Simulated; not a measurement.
Frontier orbitals of `OC1(S)C[SiH2]1`.

Total charge 0; spin multiplicity 1. The geometry is a stationary point of PBE0-D4/def2-TZVP. It is one conformer, not always the lowest. Basis def2-TZVPP.

Orbital energies of one run (eV). Highest occupied ones, from the top: -6.70, -7.49, -8.09, -9.25, -10.03, -10.87, -10.96, -12.23, -12.81, -14.27, -14.83, -16.77, -20.17, -22.49. Empty: -0.19, 0.38, 1.14, 1.25, 1.58, 1.69.

(1) Which functional gave them?
A. B97M-V
B. PBE0
C. r2SCANh
D. LC-ωPBE

Results:

(1) B. HOMO energies: PBE0 -6.70, r2SCANh -6.20, B97M-V -5.87, LC-ωPBE -9.31 eV.

LC-ωPBE has ω = 0.4 bohr⁻¹.

Wall-clock time of a run on this molecule: PBE0-D4/def2-TZVP vibrational analysis, 3.1 min. It ran on 4 threads of Arm Neoverse V2. Shared host; development build.
